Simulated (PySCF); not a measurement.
PySCF input (HF/def2-TZVPD):

```python
from pyscf import gto, scf, dft

mol = gto.M(
    atom='''
    C    -1.98934015    0.02581278    0.22437496
    C    -0.78324997    0.42045104   -0.53685828
    C     0.51000386   -0.08312803    0.05906458
    O     0.62534061   -0.74636294    1.05441797
    O     1.57293551    0.31084764   -0.68218178
    H    -1.89823571   -0.56949993    1.11944023
    H    -2.96565995    0.33516932   -0.11760314
    H    -0.81917032    0.06992487   -1.57791148
    H    -0.69374103    1.51175390   -0.63171011
    H     2.36611558   -0.04204055   -0.24959265
    ''',
    basis='def2-tzvpd',
    charge=0,
    spin=1,
    verbose=4,
)

mf = scf.UHF(mol).density_fit(auxbasis='def2-universal-jkfit')
mf.conv_tol = 1e-9
mf.max_cycle = 100
mf.max_memory = 1500
mf.kernel()
if not mf.converged:
    mf = mf.newton()
    mf.kernel(mf.make_rdm1())
for _ in range(2):
    mo, _, stable, _ = mf.stability(return_status=True)
    if stable:
        break
    mf.kernel(mf.make_rdm1(mo, mf.mo_occ))
mf.analyze()
```

Output:

```
PySCF version 2.14.0

[INPUT] verbose = 4
[INPUT] num. atoms = 10
[INPUT] num. electrons = 39
[INPUT] charge = 0
[INPUT] spin (= nelec alpha-beta = 2S) = 1
[INPUT] symmetry False subgroup None
[INPUT] Mole.unit = angstrom
[INPUT] Symbol           X                Y                Z      unit          X                Y                Z       unit  Magmom
[INPUT]  1 C     -1.989340150000   0.025812780000   0.224374960000 AA   -3.759308052101   0.048779084714   0.424007223610 Bohr   0.0
[INPUT]  2 C     -0.783249970000   0.420451040000  -0.536858280000 AA   -1.480127930374   0.794537314389  -1.014515116905 Bohr   0.0
[INPUT]  3 C      0.510003860000  -0.083128030000   0.059064580000 AA    0.963767617871  -0.157089209975   0.111615879862 Bohr   0.0
[INPUT]  4 O      0.625340610000  -0.746362940000   1.054417970000 AA    1.181722487468  -1.410421546125   1.992561184120 Bohr   0.0
[INPUT]  5 O      1.572935510000   0.310847640000  -0.682181780000 AA    2.972417325503   0.587416906067  -1.289136731368 Bohr   0.0
[INPUT]  6 H     -1.898235710000  -0.569499930000   1.119440230000 AA   -3.587145611769  -1.076198895659   2.115435447520 Bohr   0.0
[INPUT]  7 H     -2.965659950000   0.335169320000  -0.117603140000 AA   -5.604285084091   0.633378220157  -0.222237725989 Bohr   0.0
[INPUT]  8 H     -0.819170320000   0.069924870000  -1.577911480000 AA   -1.548007554172   0.132138853596  -2.981820546007 Bohr   0.0
[INPUT]  9 H     -0.693741030000   1.511753900000  -0.631710110000 AA   -1.310980548074   2.856800838743  -1.193759098019 Bohr   0.0
[INPUT] 10 H      2.366115580000  -0.042040550000  -0.249592650000 AA    4.471310425266  -0.079445125626  -0.471661751204 Bohr   0.0

nuclear repulsion = 169.915307818705
number of shells = 92
number of NR pGTOs = 321
number of NR cGTOs = 236
basis = def2-tzvpd
ecp = {}

******** <class 'pyscf.df.df_jk.DFUHF'> ********
method = DFUHF
initial guess = minao
damping factor = 0
level_shift factor = 0
DIIS = <class 'pyscf.scf.diis.CDIIS'>
diis_start_cycle = 1
diis_space = 8
diis_damp = 0
SCF conv_tol = 1e-09
SCF conv_tol_grad = None
SCF max_cycles = 100
direct_scf = False
number electrons alpha = 20  beta = 19
Set gradient conv threshold to 3.16228e-05
******** <class 'pyscf.df.df.DF'> ********
auxbasis = def2-universal-jkfit
init E= -267.121613445392
  alpha nocc = 20  HOMO = -0.0988281911385371  LUMO = 0.0432619202370577
  beta  nocc = 19  HOMO = -0.361562015783573  LUMO = -0.0988281911385371

WARN: HOMO -0.0988281911385371 >= LUMO -0.0988281911385371

cycle= 1 E= -266.158174884127  delta_E= 0.963  |g|= 0.597  |ddm|= 1.76
  alpha nocc = 20  HOMO = -0.37612813530339  LUMO = 0.0557043402314247
  beta  nocc = 19  HOMO = -0.383024696852136  LUMO = 0.0505857157995351
  HOMO = -0.376128135303  LUMO = 0.0505857157995  gap/eV = 11.61148
cycle= 2 E= -266.259440920323  delta_E= -0.101  |g|= 0.433  |ddm|= 0.885
  alpha nocc = 20  HOMO = -0.353180017773823  LUMO = 0.0795108803095928
  beta  nocc = 19  HOMO = -0.460383279992918  LUMO = 0.0558417397498658
  HOMO = -0.353180017774  LUMO = 0.0558417397499  gap/eV = 11.13005
cycle= 3 E= -266.323405219104  delta_E= -0.064  |g|= 0.0623  |ddm|= 0.279
[...]
  beta  nocc = 19  HOMO = -0.458543707584393  LUMO = 0.0576778486502292
  HOMO = -0.365352127251  LUMO = 0.0576778486502  gap/eV = 11.51123
Extra cycle  E= -266.32715551045  delta_E= -4.18e-11  |g|= 3.95e-06  |ddm|= 9.95e-06
converged SCF energy = -266.32715551045  <S^2> = 0.76344147  2S+1 = 2.0133966
uhf_internal: lowest eigs of H = [0.18105587 0.37792477 0.4740668 ]
<class 'pyscf.df.df_jk.DFUHF'> wavefunction is stable in the internal stability analysis
**** SCF Summaries ****
Total Energy =                        -266.327155510449757
Nuclear Repulsion Energy =             169.915307818704747
One-electron Energy =                 -700.294980227906308
Two-electron Energy =                  264.052516898751776
Two-electron Coulomb Energy =          297.915822698165982
DFT Exchange-Correlation Energy =      -33.863305799414206
HOMO-LUMO gap [eV] =                    11.511231972286620
**** MO energy ****
                             alpha | beta                alpha | beta
MO #1   energy= -20.6140851779408  | -20.6139711129399  occ= 1 | 1
MO #2   energy= -20.551788453342   | -20.5522553499218  occ= 1 | 1
MO #3   energy= -11.3892563701626  | -11.3888501942617  occ= 1 | 1
MO #4   energy= -11.2546912582227  | -11.2579329451536  occ= 1 | 1
MO #5   energy= -11.2390362146536  | -11.2151181169326  occ= 1 | 1
MO #6   energy= -1.46848483594014  | -1.46848293552802  occ= 1 | 1
MO #7   energy= -1.36606322880367  | -1.36660937208041  occ= 1 | 1
MO #8   energy= -1.07837319056949  | -1.05626648092497  occ= 1 | 1
MO #9   energy= -0.916114545527737 | -0.870455335263955 occ= 1 | 1
MO #10  energy= -0.796961126957179 | -0.775021395269327 occ= 1 | 1
MO #11  energy= -0.709750497408398 | -0.709216344538494 occ= 1 | 1
MO #12  energy= -0.698625456121279 | -0.695795749857003 occ= 1 | 1
MO #13  energy= -0.661129509961636 | -0.65296812051119  occ= 1 | 1
MO #14  energy= -0.609831428494857 | -0.605400103439742 occ= 1 | 1
MO #15  energy= -0.581020470279812 | -0.559705175765777 occ= 1 | 1
MO #16  energy= -0.565799743675916 | -0.555226894050285 occ= 1 | 1
MO #17  energy= -0.547648359708361 | -0.538232517521765 occ= 1 | 1
MO #18  energy= -0.488525347496854 | -0.489463402453811 occ= 1 | 1
MO #19  energy= -0.45789298665477  | -0.458543707584393 occ= 1 | 1
MO #20  energy= -0.365352127251256 | 0.0576778486502292 occ= 1 | 0
MO #21  energy= 0.0573267575758365 | 0.0808815505225714 occ= 0 | 0
MO #22  energy= 0.0785800523135926 | 0.0883558611188185 occ= 0 | 0
MO #23  energy= 0.0879902734314236 | 0.0985938735895258 occ= 0 | 0
MO #24  energy= 0.10442440856162   | 0.108543253119544  occ= 0 | 0
MO #25  energy= 0.111672801659887  | 0.112564868596107  occ= 0 | 0
MO #26  energy= 0.125153844743095  | 0.125596759410927  occ= 0 | 0
MO #27  energy= 0.140024028886333  | 0.140883355929901  occ= 0 | 0
MO #28  energy= 0.14824056045791   | 0.155635680808664  occ= 0 | 0
MO #29  energy= 0.156892930930954  | 0.161594484839174  occ= 0 | 0
MO #30  energy= 0.165623065593848  | 0.166249451641453  occ= 0 | 0
MO #31  energy= 0.184520903763228  | 0.187684227862385  occ= 0 | 0
MO #32  energy= 0.18690413147204   | 0.188053842978876  occ= 0 | 0
MO #33  energy= 0.201866952069379  | 0.204966671143261  occ= 0 | 0
MO #34  energy= 0.225955687355458  | 0.228252679159908  occ= 0 | 0
MO #35  energy= 0.244563960148736  | 0.249452467099329  occ= 0 | 0
MO #36  energy= 0.246604836573243  | 0.259335275973639  occ= 0 | 0
MO #37  energy= 0.257539089568476  | 0.264007140477351  occ= 0 | 0
MO #38  energy= 0.25997166258651   | 0.279726878045294  occ= 0 | 0
MO #39  energy= 0.281201303066567  | 0.281459438230929  occ= 0 | 0
MO #40  energy= 0.285253389870537  | 0.28671138163343   occ= 0 | 0
MO #41  energy= 0.297684534706834  | 0.303373896497228  occ= 0 | 0
MO #42  energy= 0.301986911266452  | 0.306663329611878  occ= 0 | 0
MO #43  energy= 0.314890564368216  | 0.319230704280635  occ= 0 | 0
MO #44  energy= 0.329386553227851  | 0.333400654234672  occ= 0 | 0
MO #45  energy= 0.334078694201694  | 0.337485154472874  occ= 0 | 0
MO #46  energy= 0.348436741109423  | 0.358179546233709  occ= 0 | 0
MO #47  energy= 0.355438466124722  | 0.361751244973803  occ= 0 | 0
MO #48  energy= 0.362915847308493  | 0.363867002775314  occ= 0 | 0
MO #49  energy= 0.38707204062019   | 0.38872730807112   occ= 0 | 0
MO #50  energy= 0.397764657409006  | 0.399113803943195  occ= 0 | 0
MO #51  energy= 0.400378536422828  | 0.402179308587517  occ= 0 | 0
MO #52  energy= 0.409983882339295  | 0.413292128480822  occ= 0 | 0
MO #53  energy= 0.410104577656795  | 0.414662692360646  occ= 0 | 0
MO #54  energy= 0.421045668155464  | 0.427247723902864  occ= 0 | 0
MO #55  energy= 0.425570870296448  | 0.429623145099129  occ= 0 | 0
MO #56  energy= 0.429934979962544  | 0.431458527094282  occ= 0 | 0
MO #57  energy= 0.449226682861706  | 0.456481867450884  occ= 0 | 0
MO #58  energy= 0.457087603698851  | 0.461010382470282  occ= 0 | 0
MO #59  energy= 0.457640654959598  | 0.465407595824462  occ= 0 | 0
MO #60  energy= 0.480145027042877  | 0.486184353633963  occ= 0 | 0
MO #61  energy= 0.488339470547041  | 0.494994475451382  occ= 0 | 0
MO #62  energy= 0.502537103869672  | 0.507315594076576  occ= 0 | 0
MO #63  energy= 0.510667371899156  | 0.512887019562477  occ= 0 | 0
MO #64  energy= 0.51468800935151   | 0.519581611076651  occ= 0 | 0
MO #65  energy= 0.518560937002329  | 0.534306117062507  occ= 0 | 0
MO #66  energy= 0.5369241388896    | 0.537981295871137  occ= 0 | 0
MO #67  energy= 0.543206510959786  | 0.546024310047006  occ= 0 | 0
MO #68  energy= 0.5609423099498    | 0.562870316321549  occ= 0 | 0
MO #69  energy= 0.565172704888645  | 0.568586973539881  occ= 0 | 0
MO #70  energy= 0.568720250833313  | 0.570551305873495  occ= 0 | 0
MO #71  energy= 0.607870703025234  | 0.608560893158342  occ= 0 | 0
MO #72  energy= 0.608541925356916  | 0.60973254318034   occ= 0 | 0
MO #73  energy= 0.621710426989553  | 0.638815264028757  occ= 0 | 0
MO #74  energy= 0.636671545648972  | 0.653116713216291  occ= 0 | 0
MO #75  energy= 0.659340214555422  | 0.662832072055855  occ= 0 | 0
MO #76  energy= 0.664293632798083  | 0.676790583447554  occ= 0 | 0
MO #77  energy= 0.679297314104826  | 0.680144774062333  occ= 0 | 0
MO #78  energy= 0.701344201314564  | 0.702575204261412  occ= 0 | 0
MO #79  energy= 0.70797878462612   | 0.708810915464477  occ= 0 | 0
MO #80  energy= 0.720812800372601  | 0.721957679976354  occ= 0 | 0
MO #81  energy= 0.731477093081279  | 0.733605454996505  occ= 0 | 0
MO #82  energy= 0.743502829317499  | 0.744829031117455  occ= 0 | 0
MO #83  energy= 0.746306215148276  | 0.751024873996592  occ= 0 | 0
MO #84  energy= 0.765538012915489  | 0.777053222614201  occ= 0 | 0
MO #85  energy= 0.774580397581736  | 0.782465347863742  occ= 0 | 0
MO #86  energy= 0.777472965585525  | 0.78624240458059   occ= 0 | 0
MO #87  energy= 0.821194318244419  | 0.824427646504531  occ= 0 | 0
MO #88  energy= 0.823253741504     | 0.827682730518     occ= 0 | 0
MO #89  energy= 0.838617332474027  | 0.842661748173126  occ= 0 | 0
MO #90  energy= 0.858742045716341  | 0.867735515331602  occ= 0 | 0
MO #91  energy= 0.865330305764786  | 0.872533314458372  occ= 0 | 0
MO #92  energy= 0.881207122712485  | 0.88473325983307   occ= 0 | 0
MO #93  energy= 0.897967925572128  | 0.901916928560553  occ= 0 | 0
MO #94  energy= 0.912134652555053  | 0.921284963729829  occ= 0 | 0
MO #95  energy= 0.958389310128652  | 0.965844784713649  occ= 0 | 0
MO #96  energy= 0.963217996776037  | 0.966018433890961  occ= 0 | 0
MO #97  energy= 0.996185354920299  | 0.99980673257852   occ= 0 | 0
MO #98  energy= 1.00758337997157   | 1.02829110532993   occ= 0 | 0
MO #99  energy= 1.03454320209909   | 1.04833587633364   occ= 0 | 0
MO #100 energy= 1.04757049397974   | 1.05021446899511   occ= 0 | 0
MO #101 energy= 1.0757463760948    | 1.07799820719706   occ= 0 | 0
MO #102 energy= 1.10460876277284   | 1.10618171860416   occ= 0 | 0
MO #103 energy= 1.1125200688345    | 1.12528168238209   occ= 0 | 0
MO #104 energy= 1.12704232624108   | 1.13085820942399   occ= 0 | 0
[...]
```

It need not be the lowest isomer of its formula.
